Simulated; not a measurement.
Species: Lr89+. Configuration: [Ne] 3s2 3p2. All-electron calculation, Dirac Kohn-Sham, PBE, spin-unpolarised, spherical densities, finite nucleus; open shells fill j = l - 1/2 first; Fermi nuclear charge, rms radius 5.95 fm (estimated from 0.836 A^(1/3) + 0.57 fm). Program: a radial shooting solver on a logarithmic mesh with Libxc functionals.

Normalised radial functions P(r) = r R(r) (large component), r in bohr:

```
   r/bohr * 2s1/2, o 3s1/2 (the largest magnitude, 4.62, reaches the edge; | marks zero, & curves that meet)
 0.001029                             |    o    *
 0.001151                             |    o    *
 0.001277                             |     o    *
 0.001417                             |     o    *
 0.001585                             |     o     *
 0.001759                             |     o     *
 0.001967                             |      o     *
 0.002183                             |      o      *
 0.002422                             |      o      *
 0.002709                             |      o      *
 0.003006                             |       o      *
 0.003336                             |       o      *
 0.003731                             |       o      *
  0.00414                             |       o      *
 0.004593                             |       o      *
 0.005138                             |      o       *
 0.005701                             |      o       *
 0.006326                             |      o      *
 0.007075                             |     o      *
 0.007851                             |    o      *
 0.008711                             |    o    *
 0.009744                             |  o    *
  0.01081                             | o   *
    0.012                             |o *
  0.01342                            o*
  0.01489                          &  |
  0.01665                       *o    |
  0.01848                   *   o     |
   0.0205                *    o       |
  0.02293            *       o        |
  0.02545         *        o          |
  0.02824      *           o          |
  0.03158    *            o           |
  0.03505   *              o          |
  0.03889  *                o         |
  0.04349  *                  o       |
  0.04826   *                    o    |
  0.05355     *                     o |
   0.0599        *                    |  o
  0.06646           *                 |      o
  0.07375              *              |          o
  0.08249                 *           |              o
  0.09153                    *        |                o
   0.1016                       *     |                  o
   0.1136                         *   |                  o
    0.126                           * |                 o
    0.141                            *|               o
   0.1564                            *|             o
   0.1736                             *          o
   0.1942                             *       o
   0.2154                             *    o
    0.239                             *  o
   0.2674                             * o
   0.2967                             *o
   0.3292                             &
   0.3682                             &
   0.4086                             &
```

2s1/2: eigenvalue -38865 eV, 1 radial node at r = 0.0136 bohr, <r> = 0.0466 bohr, 90 % of the charge inside 0.0744 bohr. 3s1/2: eigenvalue -15592.6 eV, 2 radial nodes at r = 0.0126, 0.0560 bohr, <r> = 0.116 bohr, 90 % of the charge inside 0.171 bohr.

The run behind this took 0.05 s on one thread (processor not recorded).
